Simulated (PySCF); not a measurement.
Where the electron goes

C₅H₇FOSi.
Geometry (GFN2-xTB, Å), atoms numbered from 1 in this order:
```xyz
15
C5H7FOSi angstrom
C      2.7341   -0.4447    0.5243
C      1.5589   -0.6657    0.4648
C      0.1364   -0.8948    0.3570
C     -0.4201   -0.2977   -0.9509
C     -0.7810    1.1603   -0.6612
O     -1.3577    1.2428    0.6280
Si    -0.8570    0.0971    1.6614
F     -2.1452   -0.7111    2.1924
H      3.7671   -0.2733    0.5835
H     -0.0388   -1.9728    0.3899
H      0.2964   -0.3645   -1.7698
H     -1.3280   -0.8363   -1.2280
H      0.1153    1.7889   -0.6790
H     -1.5071    1.5552   -1.3752
H     -0.1778    0.6245    2.8191
```

Computed, not measured: TDDFT B3LYP/def2-SVPD, vertical, gas phase, core orbitals frozen in the response (PySCF).

Frontier orbitals with the atoms that hold most of them (Löwdin shares over 4%, at most four atoms; ? is withheld):

| orbital | ε (eV) | atoms |
| --- | --- | --- |
| HOMO-3 | -9.29 | O6 45%, C5 16%, C4 14%, Si7 6% |
| HOMO-2 | -8.41 | O6 53%, C5 16%, H13 10%, Si7 6% |
| HOMO-1 | -7.82 | ? |
| HOMO | ? | ? |
| LUMO | 0.14 | C1 14%, Si7 11%, C3 10%, C2 10% |
| LUMO+1 | 0.37 | Si7 28%, F8 12%, C1 10%, C2 8% |
| LUMO+2 | 0.51 | Si7 25%, H15 14%, C1 12%, C3 10% |

(1) Which atoms hold the HOMO-1, and with what shares?

(2) Which atoms hold the HOMO, and with what shares?

(3) What is the HOMO energy, and the HOMO–LUMO gap?

Answers

(1) C1 (bonded to C and H) 40%; C2 (bonded to 2 C) 38%; C3 (bonded to 2 C, Si and H) 7%; H9 (bonded to C) 4%. By element: carbon 86% or more, hydrogen 4% or more.

(2) C1 (bonded to C and H) 35%; C2 (bonded to 2 C) 30%; C3 (bonded to 2 C, Si and H) 13%; Si7 (bonded to C, F, O and H) 6%. By element: carbon 78% or more, silicon 6%.

(3) ε(HOMO) = -7.44 eV; the gap is 7.58 eV (0.2784 hartree).

Question: How does S1 compare with the orbital gap of 7.58 eV?

Answer: S1 is at 6.32 eV (f = 0.0038), 1.26 eV below the gap, made of HOMO→LUMO (70%), HOMO→LUMO+3 (19%). Without the coupling terms of the response equations the lowest excitation would equal the gap.

Next come S2 at 6.65 eV (f 0.0081), HOMO→LUMO+1 (32%), HOMO-1→LUMO (31%), HOMO→LUMO+4 (13%); S3 at 6.82 eV (f 0.0051), HOMO-1→LUMO+1 (44%), HOMO-1→LUMO+4 (29%); S4 at 6.95 eV (f 0.011), HOMO→LUMO+2 (45%), HOMO→LUMO+3 (23%), HOMO→LUMO+1 (14%); S5 at 7.05 eV (f 0.019), HOMO→LUMO+3 (44%), HOMO→LUMO+2 (31%), HOMO→LUMO (10%).

One conformer stands for the species.

Cost: the TDDFT B3LYP/def2-SVPD run behind this (15 atoms in its input) needed 78 s of wall time on one thread of Arm Neoverse N1, with a peak memory of 0.85 GiB. The host was shared with other jobs, which can slow a run.
